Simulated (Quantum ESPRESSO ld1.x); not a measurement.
Species: Lr28+. Configuration: [Xe] 4f14 5d7. Calculated with ld1.x of Quantum ESPRESSO 7.5: Dirac Kohn-Sham, PW91, spin-unpolarised, spherical densities, point nucleus; open shells fill j = l - 1/2 first.

Unscreened Slater integrals over Kohn-Sham orbitals (hartree). Large and small components are both included.

F0(5d5/2,5d5/2): 1.4152
F2(5d5/2,5d5/2): 0.74975
F4(5d5/2,5d5/2): 0.51914
F0(5d5/2,5d3/2): 1.4343
F2(5d5/2,5d3/2): 0.75840
G2(5d5/2,5d3/2): 0.75439
G4(5d5/2,5d3/2): 0.52253
F0(5d5/2,5p3/2): 1.4611
F2(5d5/2,5p3/2): 0.77437
G1(5d5/2,5p3/2): 0.98074
G3(5d5/2,5p3/2): 0.62644
F0(5d5/2,5p1/2): 1.5310
G3(5d5/2,5p1/2): 0.56919
F0(5d5/2,5s1/2): 1.5416
G2(5d5/2,5s1/2): 0.68144
F0(5d3/2,5d3/2): 1.4547
F2(5d3/2,5d3/2): 0.76960
F0(5d3/2,5p3/2): 1.4830
F2(5d3/2,5p3/2): 0.78833
G1(5d3/2,5p3/2): 1.0002
G3(5d3/2,5p3/2): 0.64030
F0(5d3/2,5p1/2): 1.5580
G1(5d3/2,5p1/2): 0.95442
F0(5d3/2,5s1/2): 1.5693
G2(5d3/2,5s1/2): 0.73282
F0(5p3/2,5p3/2): 1.5141
F2(5p3/2,5p3/2): 0.81341
F0(5p3/2,5p1/2): 1.5952
G2(5p3/2,5p1/2): 0.77548
F0(5p3/2,5s1/2): 1.6075
G1(5p3/2,5s1/2): 0.99207
F0(5p1/2,5p1/2): 1.7008
F0(5p1/2,5s1/2): 1.7165
G1(5p1/2,5s1/2): 1.1816
F0(5s1/2,5s1/2): 1.7330

Run time: the calculation behind this took 1.9 s (wall time) on one thread (processor not recorded).
